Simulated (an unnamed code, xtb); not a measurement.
**Ranking isomers of C5H4BNO**

5 gas-phase structures of C5H4BNO, from a drawn sample of its isomers (lower ones may exist). Each was relaxed with GFN2-xTB:

A. `Bc1ccoc1C#N`, a singlet
B. `Bc1cocc1C#N`, a singlet
C. `Bc1ccc(C#N)o1`, a singlet
D. `Bc1cc(C#N)co1`, a singlet
E. `Bc1coc(C#N)c1`, a singlet

Estimate their order in r2SCAN-D4/def2-SVP energy at these geometries, lowest first.

Calculated order at r2SCAN-D4/def2-SVP: D (0.0), C (1.8), B (2.9), E (4.3), A (5.0) kcal/mol. Less than 1 kcal/mol parts E and A, so the order within that pair means little.

Energies above the lowest of each column, in kcal/mol; the last columns are at B3LYP/def2-SVP geometries:

```json
{"structure": "D", "GFN2-xTB": "0.0", "HF/STO-3G": "0.0", "r2SCAN-D4/def2-SVP": "0.0", "B3LYP/def2-SVP": "0.0", "CCSD(T)/def2-SVP + ΔMP2/def2-TZVPP": "0.0"}
{"structure": "C", "GFN2-xTB": "1.3", "HF/STO-3G": "2.6", "r2SCAN-D4/def2-SVP": "1.8", "B3LYP/def2-SVP": "1.8", "CCSD(T)/def2-SVP + ΔMP2/def2-TZVPP": "2.1"}
{"structure": "B", "GFN2-xTB": "2.4", "HF/STO-3G": "2.3", "r2SCAN-D4/def2-SVP": "2.9", "B3LYP/def2-SVP": "3.0", "CCSD(T)/def2-SVP + ΔMP2/def2-TZVPP": "1.5"}
{"structure": "E", "GFN2-xTB": "3.8", "HF/STO-3G": "3.5", "r2SCAN-D4/def2-SVP": "4.3", "B3LYP/def2-SVP": "4.0", "CCSD(T)/def2-SVP + ΔMP2/def2-TZVPP": "3.5"}
{"structure": "A", "GFN2-xTB": "3.7", "HF/STO-3G": "4.9", "r2SCAN-D4/def2-SVP": "5.0", "B3LYP/def2-SVP": "5.2", "CCSD(T)/def2-SVP + ΔMP2/def2-TZVPP": "4.4"}
```

Every level run on D puts it lowest or level with the lowest. CCSD(T)/def2-SVP + ΔMP2/def2-TZVPP orders those it was run on as D (0.0), B (1.5), C (2.1), E (3.5), A (4.4) kcal/mol. Less than 1 kcal/mol parts B and C; E and A, so the order within those pairs means little. Flexible structures stand in one conformer each, not always the lowest. ΔMP2 is the change of the MP2 energy from the smaller to the larger basis.

Over these structures GFN2-xTB departs from r2SCAN-D4/def2-SVP by 0.3 kcal/mol on average once a common shift is removed. The r2SCAN-D4/def2-SVP energy: about 1.4 s on a shared host (unnamed code).

Hardware used for the timed runs behind this: 2 threads of Intel Xeon 6975P-C (Granite Rapids). The machines were shared, and the unnamed code was a development build.
